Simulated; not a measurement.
Neutral curium, configuration [Rn] 5f7 6d0.5 7s2 7p0.5 (fractional occupations, a model configuration). Calculated with a radial shooting solver on a logarithmic mesh with Libxc functionals: non-relativistic Kohn-Sham, PBEsol, spin-polarised, spherical densities, point nucleus; open shells are filled with parallel spins first (spin-orbit coupling, left out, can overturn this in heavy ions); relativity is left out, which matters for an element this heavy.

Radial electron density D(r) = 4 pi r^2 rho(r):

```
   r/bohr * D(r) (the largest magnitude, 178, reaches the edge; | marks zero)
 0.001965 |      *
  0.00275 |          *
 0.003817 |                *
 0.005342 |                         *
 0.007415 |                                *
  0.01029 |                                     *
   0.0144 |                                     *
     0.02 |                                   *
  0.02776 |                                        *
  0.03884 |                                                   *
  0.05392 |                                                      *
  0.07485 |                                               *
   0.1047 |                                                    *
   0.1454 |                                                 *
   0.2035 |                                    *
   0.2825 |                                        *
   0.3921 |                         *
   0.5487 |             *
   0.7617 |            *
    1.057 |     *
     1.48 |  *
    2.054 | *
    2.851 *
     3.99 *
    5.539 *
    7.751 *
    10.76 *
    14.94 *
```

D(r) has 5 maxima, at r = 0.0119, 0.0486, 0.121, 0.282, 0.649 bohr, and minima at 0.0200, 0.0798, 0.210, 0.562 bohr, inside which lie 1.90, 11.42, 31.14, 62.36 electrons.

Cost: the run behind this took 0.28 s on one thread (processor not recorded).
